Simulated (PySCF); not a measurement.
Cartesian coordinates in Å; atom numbers follow the order of the lines, from 1:
```xyz
17

Pd    0.1514    0.0485   -0.4770
C     1.4441    0.2788    1.3208
C     0.9218   -1.0703    1.4578
C    -0.4576   -0.9697    1.6033
C    -0.8078    0.4394    1.5790
C     0.3813    1.2021    1.5282
H     2.4971    0.5336    1.2044
H     1.5076   -1.9859    1.3992
H    -1.1612   -1.7963    1.6926
H    -1.8145    0.8363    1.7102
H     0.4618    2.2871    1.5414
C     1.5022    0.0220   -1.8766
N     2.2922    0.0055   -2.7326
P    -1.3921    0.0401   -2.1012
H    -2.4646   -0.8887   -2.0441
H    -0.9377   -0.2000   -3.4178
H    -2.1525    1.2170   -2.3276
```

Geometry: PBE0-D3(BJ)/def2-SVP; GIAO shifts from PySCF 2.14, gas phase, scalar relativity only through the core potential, averaged over equivalent atoms.

At PBE0/pcSseg-1 (def2-TZVP on Pd) (223 basis functions, 64 s wall time on 1 thread of an Arm Neoverse V1, shared host):
| atoms | δ (ppm) |
| --- | --- |
| C12 | 127.5 |
| C2/C3/C4/C5/C6 | 101.6 |
| H7/H8/H9/H10/H11 | 5.71 |
| H15/H16/H17 | 4.14 |
| N13 | 383.3 |
| P14 | -152.3 |

Chemical shifts δ = σref − σ; ¹³C (σ = 184.41 ppm) and ¹H (σ = 31.27 ppm) vs TMS; ¹⁵N (σ = 265.67 ppm) vs NH3; ³¹P (σ = 310.13 ppm) against H3PO4, all at this level.

Question: Estimate the result of repeating the calculation with KT2/pcSseg-1 (def2-TZVP on Pd).

Answer: 
```tsv
atoms	δ at KT2/pcSseg-1 (def2-TZVP on Pd)	change
C12	104.1	-23.4
C2/C3/C4/C5/C6	94.3	-7.3
H7/H8/H9/H10/H11	5.64	-0.07
H15/H16/H17	4.26	+0.12
N13	359.6	-23.7
P14	-155.8	-3.5
```

Shifts are taken against calculated references (same method and geometry level): ¹³C (183.22 ppm), ¹H (31.18 ppm) vs TMS; ¹⁵N (264.30 ppm) against NH3; ³¹P (325.43 ppm) against H3PO4.

The largest change is at N13 (nitrogen bonded to C). Cost: 223 basis functions, 75 s wall time on 1 thread of an Arm Neoverse V1, shared host.

Pd is described by an effective core potential, so it has no shielding of its own here; spin–orbit effects on the atoms bonded to it, which can be large, are absent, and the values of these neighbours are rough. Experimental scales use liquid or dissolved standards, which lie at an offset from isolated NH3 (liquid NH3: subtract about 20 ppm) and H3PO4. Unscaled 15N shifts of sp2 nitrogen come out 20 to 40 ppm too high even then.
